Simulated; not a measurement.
**Molecular dynamics of ClH3Sn**

Input:

```yaml
crystal:
  periodic: [false, false, false]
  atoms:
    - { symbol: Sn, position_ang: [-0.066095, 0.0, 0.023894] }
    - { symbol: H, position_ang: [0.054286, 0.0, 1.738566] }
    - { symbol: Cl, position_ang: [2.192928, 0.0, -0.774389] }
    - { symbol: H, position_ang: [-0.773759, 1.434839, -0.604685] }
    - { symbol: H, position_ang: [-0.773759, -1.434839, -0.604685] }
basis:
  gaussian: { orbitals: def2-SVPD }
hamiltonian:
  xc: pbe
  dispersion: d4
md:
  timestep: 0.5
  n_steps: 150
  ensemble: nve
  temperature: 200.0
  initial_velocities: maxwell_boltzmann
  seed: 153790
```

Run as:

```bash
$ dft run input.yaml --threads 1 --pin off --max-ram 2048MiB --backend cpu --events-out ev --progress --plain --runs-dir out
```

It starts from a relaxed structure.

Output, in part (one step line in 2, the closing report, with atoms numbered from 0):

```
md step     0: t =     0.00 fs  T =   200.0 K  F+E_penalty+E_count = -18394.21087296 eV  E_kin = 0.077556 eV  conserved = -18394.13331696 eV  (25 SCF iters)
md step     2: t =     1.00 fs  T =   195.9 K  F+E_penalty+E_count = -18394.20928835 eV  E_kin = 0.075980 eV  conserved = -18394.13330857 eV  (28 SCF iters)
md step     4: t =     2.00 fs  T =   184.8 K  F+E_penalty+E_count = -18394.20496584 eV  E_kin = 0.071679 eV  conserved = -18394.13328696 eV  (28 SCF iters)
md step     6: t =     3.00 fs  T =   170.1 K  F+E_penalty+E_count = -18394.19924117 eV  E_kin = 0.065979 eV  conserved = -18394.13326194 eV  (28 SCF iters)
md step     8: t =     4.00 fs  T =   155.8 K  F+E_penalty+E_count = -18394.19367120 eV  E_kin = 0.060428 eV  conserved = -18394.13324355 eV  (28 SCF iters)
md step    10: t =     5.00 fs  T =   144.9 K  F+E_penalty+E_count = -18394.18941053 eV  E_kin = 0.056172 eV  conserved = -18394.13323815 eV  (28 SCF iters)
md step    12: t =     6.00 fs  T =   138.1 K  F+E_penalty+E_count = -18394.18679685 eV  E_kin = 0.053550 eV  conserved = -18394.13324722 eV  (28 SCF iters)
md step    14: t =     7.00 fs  T =   134.1 K  F+E_penalty+E_count = -18394.18526533 eV  E_kin = 0.051999 eV  conserved = -18394.13326656 eV  (28 SCF iters)
md step    16: t =     8.00 fs  T =   129.8 K  F+E_penalty+E_count = -18394.18361764 eV  E_kin = 0.050330 eV  conserved = -18394.13328747 eV  (28 SCF iters)
md step    18: t =     9.00 fs  T =   121.9 K  F+E_penalty+E_count = -18394.18057326 eV  E_kin = 0.047274 eV  conserved = -18394.13329942 eV  (28 SCF iters)
md step    20: t =    10.00 fs  T =   108.6 K  F+E_penalty+E_count = -18394.17542255 eV  E_kin = 0.042128 eV  conserved = -18394.13329456 eV  (27 SCF iters)
md step    22: t =    11.00 fs  T =    90.8 K  F+E_penalty+E_count = -18394.16849955 eV  E_kin = 0.035227 eV  conserved = -18394.13327251 eV  (28 SCF iters)
md step    24: t =    12.00 fs  T =    72.1 K  F+E_penalty+E_count = -18394.16118377 eV  E_kin = 0.027941 eV  conserved = -18394.13324256 eV  (21 SCF iters)
md step    26: t =    13.00 fs  T =    57.0 K  F+E_penalty+E_count = -18394.15531975 eV  E_kin = 0.022100 eV  conserved = -18394.13321996 eV  (17 SCF iters)
md step    28: t =    14.00 fs  T =    49.2 K  F+E_penalty+E_count = -18394.15229062 eV  E_kin = 0.019074 eV  conserved = -18394.13321706 eV  (18 SCF iters)
md step    30: t =    15.00 fs  T =    49.1 K  F+E_penalty+E_count = -18394.15227496 eV  E_kin = 0.019040 eV  conserved = -18394.13323518 eV  (18 SCF iters)
md step    32: t =    16.00 fs  T =    53.9 K  F+E_penalty+E_count = -18394.15416668 eV  E_kin = 0.020903 eV  conserved = -18394.13326371 eV  (29 SCF iters)
md step    34: t =    17.00 fs  T =    59.1 K  F+E_penalty+E_count = -18394.15621070 eV  E_kin = 0.022923 eV  conserved = -18394.13328724 eV  (28 SCF iters)
md step    36: t =    18.00 fs  T =    61.0 K  F+E_penalty+E_count = -18394.15693723 eV  E_kin = 0.023642 eV  conserved = -18394.13329487 eV  (27 SCF iters)
md step    38: t =    19.00 fs  T =    58.2 K  F+E_penalty+E_count = -18394.15584043 eV  E_kin = 0.022555 eV  conserved = -18394.13328499 eV  (27 SCF iters)
md step    40: t =    20.00 fs  T =    52.2 K  F+E_penalty+E_count = -18394.15349233 eV  E_kin = 0.020228 eV  conserved = -18394.13326438 eV  (28 SCF iters)
md step    42: t =    21.00 fs  T =    46.2 K  F+E_penalty+E_count = -18394.15114393 eV  E_kin = 0.017901 eV  conserved = -18394.13324337 eV  (21 SCF iters)
md step    44: t =    22.00 fs  T =    43.5 K  F+E_penalty+E_count = -18394.15008851 eV  E_kin = 0.016857 eV  conserved = -18394.13323120 eV  (21 SCF iters)
md step    46: t =    23.00 fs  T =    46.0 K  F+E_penalty+E_count = -18394.15108109 eV  E_kin = 0.017848 eV  conserved = -18394.13323291 eV  (20 SCF iters)
md step    48: t =    24.00 fs  T =    53.6 K  F+E_penalty+E_count = -18394.15401568 eV  E_kin = 0.020768 eV  conserved = -18394.13324816 eV  (20 SCF iters)
md step    50: t =    25.00 fs  T =    63.6 K  F+E_penalty+E_count = -18394.15794720 eV  E_kin = 0.024676 eV  conserved = -18394.13327120 eV  (28 SCF iters)
md step    52: t =    26.00 fs  T =    72.6 K  F+E_penalty+E_count = -18394.16144938 eV  E_kin = 0.028157 eV  conserved = -18394.13329269 eV  (28 SCF iters)
md step    54: t =    27.00 fs  T =    77.1 K  F+E_penalty+E_count = -18394.16320298 eV  E_kin = 0.029900 eV  conserved = -18394.13330271 eV  (28 SCF iters)
md step    56: t =    28.00 fs  T =    75.6 K  F+E_penalty+E_count = -18394.16260726 eV  E_kin = 0.029312 eV  conserved = -18394.13329533 eV  (29 SCF iters)
md step    58: t =    29.00 fs  T =    69.3 K  F+E_penalty+E_count = -18394.16013132 eV  E_kin = 0.026859 eV  conserved = -18394.13327269 eV  (28 SCF iters)
md step    60: t =    30.00 fs  T =    61.7 K  F+E_penalty+E_count = -18394.15716424 eV  E_kin = 0.023918 eV  conserved = -18394.13324575 eV  (21 SCF iters)
md step    62: t =    31.00 fs  T =    57.0 K  F+E_penalty+E_count = -18394.15534855 eV  E_kin = 0.022120 eV  conserved = -18394.13322875 eV  (22 SCF iters)
md step    64: t =    32.00 fs  T =    58.0 K  F+E_penalty+E_count = -18394.15571847 eV  E_kin = 0.022488 eV  conserved = -18394.13323076 eV  (21 SCF iters)
md step    66: t =    33.00 fs  T =    64.2 K  F+E_penalty+E_count = -18394.15815644 eV  E_kin = 0.024907 eV  conserved = -18394.13324973 eV  (21 SCF iters)
md step    68: t =    34.00 fs  T =    72.8 K  F+E_penalty+E_count = -18394.16151759 eV  E_kin = 0.028244 eV  conserved = -18394.13327382 eV  (28 SCF iters)
md step    70: t =    35.00 fs  T =    80.0 K  F+E_penalty+E_count = -18394.16433005 eV  E_kin = 0.031040 eV  conserved = -18394.13328961 eV  (28 SCF iters)
md step    72: t =    36.00 fs  T =    83.4 K  F+E_penalty+E_count = -18394.16561333 eV  E_kin = 0.032324 eV  conserved = -18394.13328959 eV  (28 SCF iters)
md step    74: t =    37.00 fs  T =    82.7 K  F+E_penalty+E_count = -18394.16534938 eV  E_kin = 0.032074 eV  conserved = -18394.13327495 eV  (28 SCF iters)
md step    76: t =    38.00 fs  T =    80.4 K  F+E_penalty+E_count = -18394.16442261 eV  E_kin = 0.031169 eV  conserved = -18394.13325348 eV  (29 SCF iters)
md step    78: t =    39.00 fs  T =    79.7 K  F+E_penalty+E_count = -18394.16415254 eV  E_kin = 0.030918 eV  conserved = -18394.13323489 eV  (21 SCF iters)
md step    80: t =    40.00 fs  T =    83.7 K  F+E_penalty+E_count = -18394.16569005 eV  E_kin = 0.032463 eV  conserved = -18394.13322697 eV  (19 SCF iters)
md step    82: t =    41.00 fs  T =    93.6 K  F+E_penalty+E_count = -18394.16952855 eV  E_kin = 0.036295 eV  conserved = -18394.13323315 eV  (21 SCF iters)
md step    84: t =    42.00 fs  T =   108.4 K  F+E_penalty+E_count = -18394.17528600 eV  E_kin = 0.042034 eV  conserved = -18394.13325161 eV  (28 SCF iters)
md step    86: t =    43.00 fs  T =   125.2 K  F+E_penalty+E_count = -18394.18181663 eV  E_kin = 0.048541 eV  conserved = -18394.13327583 eV  (28 SCF iters)
md step    88: t =    44.00 fs  T =   140.1 K  F+E_penalty+E_count = -18394.18762464 eV  E_kin = 0.054328 eV  conserved = -18394.13329633 eV  (29 SCF iters)
md step    90: t =    45.00 fs  T =   150.0 K  F+E_penalty+E_count = -18394.19145961 eV  E_kin = 0.058156 eV  conserved = -18394.13330409 eV  (27 SCF iters)
md step    92: t =    46.00 fs  T =   153.6 K  F+E_penalty+E_count = -18394.19287317 eV  E_kin = 0.059578 eV  conserved = -18394.13329485 eV  (29 SCF iters)
md step    94: t =    47.00 fs  T =   152.6 K  F+E_penalty+E_count = -18394.19245844 eV  E_kin = 0.059186 eV  conserved = -18394.13327291 eV  (28 SCF iters)
md step    96: t =    48.00 fs  T =   150.4 K  F+E_penalty+E_count = -18394.19157179 eV  E_kin = 0.058322 eV  conserved = -18394.13325025 eV  (25 SCF iters)
md step    98: t =    49.00 fs  T =   150.5 K  F+E_penalty+E_count = -18394.19159740 eV  E_kin = 0.058357 eV  conserved = -18394.13324024 eV  (28 SCF iters)
md step   100: t =    50.00 fs  T =   154.4 K  F+E_penalty+E_count = -18394.19313864 eV  E_kin = 0.059889 eV  conserved = -18394.13324938 eV  (28 SCF iters)
md step   102: t =    51.00 fs  T =   160.8 K  F+E_penalty+E_count = -18394.19563925 eV  E_kin = 0.062367 eV  conserved = -18394.13327245 eV  (28 SCF iters)
md step   104: t =    52.00 fs  T =   166.1 K  F+E_penalty+E_count = -18394.19769133 eV  E_kin = 0.064395 eV  conserved = -18394.13329633 eV  (28 SCF iters)
md step   106: t =    53.00 fs  T =   166.4 K  F+E_penalty+E_count = -18394.19782578 eV  E_kin = 0.064518 eV  conserved = -18394.13330821 eV  (27 SCF iters)
md step   108: t =    54.00 fs  T =   159.8 K  F+E_penalty+E_count = -18394.19528939 eV  E_kin = 0.061987 eV  conserved = -18394.13330283 eV  (28 SCF iters)
md step   110: t =    55.00 fs  T =   147.3 K  F+E_penalty+E_count = -18394.19038875 eV  E_kin = 0.057105 eV  conserved = -18394.13328350 eV  (28 SCF iters)
md step   112: t =    56.00 fs  T =   131.6 K  F+E_penalty+E_count = -18394.18430016 eV  E_kin = 0.051041 eV  conserved = -18394.13325914 eV  (28 SCF iters)
md step   114: t =    57.00 fs  T =   116.8 K  F+E_penalty+E_count = -18394.17852729 eV  E_kin = 0.045288 eV  conserved = -18394.13323952 eV  (21 SCF iters)
md step   116: t =    58.00 fs  T =   105.9 K  F+E_penalty+E_count = -18394.17429140 eV  E_kin = 0.041060 eV  conserved = -18394.13323159 eV  (19 SCF iters)
md step   118: t =    59.00 fs  T =   100.2 K  F+E_penalty+E_count = -18394.17209028 eV  E_kin = 0.038853 eV  conserved = -18394.13323765 eV  (27 SCF iters)
md step   120: t =    60.00 fs  T =    98.8 K  F+E_penalty+E_count = -18394.17155595 eV  E_kin = 0.038301 eV  conserved = -18394.13325462 eV  (27 SCF iters)
md step   122: t =    61.00 fs  T =    98.9 K  F+E_penalty+E_count = -18394.17164570 eV  E_kin = 0.038371 eV  conserved = -18394.13327510 eV  (28 SCF iters)
md step   124: t =    62.00 fs  T =    97.5 K  F+E_penalty+E_count = -18394.17111115 eV  E_kin = 0.037822 eV  conserved = -18394.13328947 eV  (27 SCF iters)
md step   126: t =    63.00 fs  T =    92.3 K  F+E_penalty+E_count = -18394.16909564 eV  E_kin = 0.035806 eV  conserved = -18394.13328977 eV  (28 SCF iters)
md step   128: t =    64.00 fs  T =    83.4 K  F+E_penalty+E_count = -18394.16561547 eV  E_kin = 0.032341 eV  conserved = -18394.13327418 eV  (27 SCF iters)
md step   130: t =    65.00 fs  T =    73.2 K  F+E_penalty+E_count = -18394.16165352 eV  E_kin = 0.028404 eV  conserved = -18394.13324958 eV  (28 SCF iters)
md step   132: t =    66.00 fs  T =    65.7 K  F+E_penalty+E_count = -18394.15872566 eV  E_kin = 0.025497 eV  conserved = -18394.13322914 eV  (28 SCF iters)
md step   134: t =    67.00 fs  T =    64.1 K  F+E_penalty+E_count = -18394.15807719 eV  E_kin = 0.024852 eV  conserved = -18394.13322500 eV  (24 SCF iters)
md step   136: t =    68.00 fs  T =    68.9 K  F+E_penalty+E_count = -18394.15995653 eV  E_kin = 0.026716 eV  conserved = -18394.13324022 eV  (21 SCF iters)
md step   138: t =    69.00 fs  T =    77.8 K  F+E_penalty+E_count = -18394.16343140 eV  E_kin = 0.030165 eV  conserved = -18394.13326669 eV  (28 SCF iters)
md step   140: t =    70.00 fs  T =    86.6 K  F+E_penalty+E_count = -18394.16687376 eV  E_kin = 0.033583 eV  conserved = -18394.13329063 eV  (28 SCF iters)
md step   142: t =    71.00 fs  T =    91.5 K  F+E_penalty+E_count = -18394.16879697 eV  E_kin = 0.035496 eV  conserved = -18394.13330089 eV  (28 SCF iters)
md step   144: t =    72.00 fs  T =    90.9 K  F+E_penalty+E_count = -18394.16854115 eV  E_kin = 0.035247 eV  conserved = -18394.13329447 eV  (27 SCF iters)
md step   146: t =    73.00 fs  T =    85.6 K  F+E_penalty+E_count = -18394.16647377 eV  E_kin = 0.033197 eV  conserved = -18394.13327633 eV  (29 SCF iters)
md step   148: t =    74.00 fs  T =    78.5 K  F+E_penalty+E_count = -18394.16369961 eV  E_kin = 0.030444 eV  conserved = -18394.13325555 eV  (28 SCF iters)
md step   150: t =    75.00 fs  T =    72.9 K  F+E_penalty+E_count = -18394.16150336 eV  E_kin = 0.028262 eV  conserved = -18394.13324098 eV  (24 SCF iters)
Total energy: -18394.16154508 eV, -675.9729687711 hartree
Atom 0 at    -0.049124    -0.000786     0.017935 Å, force    -1.120418     0.289487     0.539345 eV/Å
Atom 1 at     0.046975     0.000584     1.762590 Å, force    -0.022793     0.005830    -0.329676 eV/Å
Atom 2 at     2.136446     0.001570    -0.754605 Å, force     1.029724    -0.026275    -0.354064 eV/Å
Atom 3 at    -0.758289     1.459899    -0.625281 Å, force     0.101636    -0.267101     0.142261 eV/Å
Atom 4 at    -0.794115    -1.423092    -0.602118 Å, force     0.011851    -0.001940     0.002135 eV/Å
Dipole moment:    -0.458910    -0.010657     0.160278 e Å
```

All steps were run. The conserved energy stayed within 0.021 meV per atom of its start (net change 0.015 meV per atom), so the integration is sound. Over the second half the temperature averaged 0.55 of the 200 K drawn at the start: a run that starts near a minimum puts about half its kinetic energy into the potential. A run of 0.075 ps of so small a system gives no equilibrium averages.

The same pairs are bonded in the first frame and the last. Pairs count as bonded within 1.25 times the sum of covalent radii (0.12 Å more for H–H).

Last frame:

```xyz
5
Properties=species:S:1:pos:R:3
Sn -0.049 -0.001 0.018
H 0.047 0.001 1.763
Cl 2.136 0.002 -0.755
H -0.758 1.460 -0.625
H -0.794 -1.423 -0.602
```

The run took 4.8 min on 1 thread of Arm Neoverse V1, on a shared host, peak memory 0.14 GiB.
